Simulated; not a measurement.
Results of a calculation; reference values are marked as such.
The mercury ion Hg3+, 77 electrons, occupied as [Kr] 4d10 4f14 5s2 5p5.5 5d9 6p0.5 (fractional occupations, a model configuration).

Level of theory: Dirac Kohn-Sham, LDA (Slater exchange, VWN5 correlation), spin-unpolarised, spherical densities, finite nucleus; open shells are shared between the two j in proportion to 2j + 1; Fermi nuclear charge, rms radius 5.4648 fm (a radial shooting solver on a logarithmic mesh with Libxc functionals).

Energy parts (hartree):
| part | energy |
|---|---|
| total | -19642.7384 |
| kinetic | 22637.8332 |
| electron-nucleus | -49441.8753 |
| Hartree | 7522.7525 |
| exchange-correlation | -361.4488 |

Orbitals (lengths in bohr, moments of r in powers of bohr; <r^-3> diverges for s and p1/2; r(90%) holds 90 % of the orbital's charge):
\begin{tabular}{lrrrrrrr}
orbital & occ. & eigenvalue (hartree) & <r> & <r^2> & r(90%) & <r^-3> & small-component weight \\ \hline
1s1/2 & 2 & -3049.088 & 0.01660 & 0.0003815 & 0.0304 & - & 9.24e-02 \\
2s1/2 & 2 & -541.2397 & 0.06930 & 0.005747 & 0.109 & - & 2.12e-02 \\
2p1/2 & 2 & -519.6957 & 0.05694 & 0.004056 & 0.0951 & - & 2.13e-02 \\
2p3/2 & 4 & -448.1984 & 0.06561 & 0.005242 & 0.107 & 21420 & 1.89e-02 \\
3s1/2 & 2 & -129.5085 & 0.1803 & 0.03731 & 0.265 & - & 7.10e-03 \\
3p1/2 & 2 & -119.7369 & 0.1705 & 0.03395 & 0.257 & - & 7.06e-03 \\
3p3/2 & 4 & -103.9040 & 0.1864 & 0.04035 & 0.279 & 5004 & 6.35e-03 \\
3d3/2 & 4 & -87.59329 & 0.1622 & 0.03087 & 0.252 & 876.1 & 6.24e-03 \\
3d5/2 & 6 & -84.19749 & 0.1670 & 0.03261 & 0.259 & 722.9 & 6.05e-03 \\
4s1/2 & 2 & -29.56438 & 0.3994 & 0.1803 & 0.573 & - & 2.43e-03 \\
4p1/2 & 2 & -25.36777 & 0.4012 & 0.1834 & 0.583 & - & 2.33e-03 \\
4p3/2 & 4 & -21.53488 & 0.4356 & 0.2158 & 0.632 & 1214 & 2.06e-03 \\
4d3/2 & 4 & -14.64294 & 0.4426 & 0.2265 & 0.661 & 191.5 & 1.86e-03 \\
4d5/2 & 6 & -13.92801 & 0.4538 & 0.2379 & 0.677 & 154.3 & 1.79e-03 \\
4f5/2 & 6 & -5.04656 & 0.4786 & 0.2762 & 0.765 & 32.78 & 1.42e-03 \\
4f7/2 & 8 & -4.89204 & 0.4852 & 0.2840 & 0.776 & 31.11 & 1.39e-03 \\
5s1/2 & 2 & -5.74353 & 0.8974 & 0.9030 & 1.28 & - & 6.34e-04 \\
5p1/2 & 1.83333 & -4.34187 & 0.9628 & 1.046 & 1.39 & - & 5.51e-04 \\
5p3/2 & 3.66667 & -3.64832 & 1.055 & 1.256 & 1.53 & 216.5 & 4.67e-04 \\
5d3/2 & 3.6 & -1.72174 & 1.339 & 2.069 & 2.02 & 21.98 & 2.90e-04 \\
5d5/2 & 5.4 & -1.64177 & 1.382 & 2.205 & 2.08 & 17.29 & 2.73e-04 \\
5f5/2 & 0 & -0.39674 & 3.781 & 16.59 & 5.80 & 0.2537 & 2.95e-05 \\
5f7/2 & 0 & -0.39572 & 3.800 & 16.74 & 5.82 & 0.2440 & 2.91e-05 \\
6s1/2 & 0 & -1.32542 & 2.186 & 5.333 & 3.12 & - & 1.17e-04 \\
6p1/2 & 0.166667 & -1.00582 & 2.515 & 7.075 & 3.61 & - & 8.89e-05 \\
6p3/2 & 0.333333 & -0.91421 & 2.726 & 8.298 & 3.90 & 29.22 & 7.77e-05 \\
6d3/2 & 0 & -0.53623 & 3.793 & 16.13 & 5.46 & 2.747 & 4.56e-05 \\
6d5/2 & 0 & -0.52601 & 3.865 & 16.75 & 5.56 & 2.265 & 4.46e-05 \\
7p1/2 & 0 & -0.43901 & 5.163 & 29.72 & 7.25 & - & 3.02e-05 \\
7p3/2 & 0 & -0.41151 & 5.477 & 33.45 & 7.69 & 8.999 & 2.77e-05 \\
\end{tabular}

The highest occupied level is 6p3/2 at -24.877 eV. The configuration is held as typed, so some empty levels lie below it. The electron density at the nucleus is 2.314e+06 e/bohr^3. The density falls to 0.001 e/bohr^3 at r = 3.55 bohr.

Time and hardware: the calculation behind this needed 0.22 s (wall time) on one thread (processor not recorded).
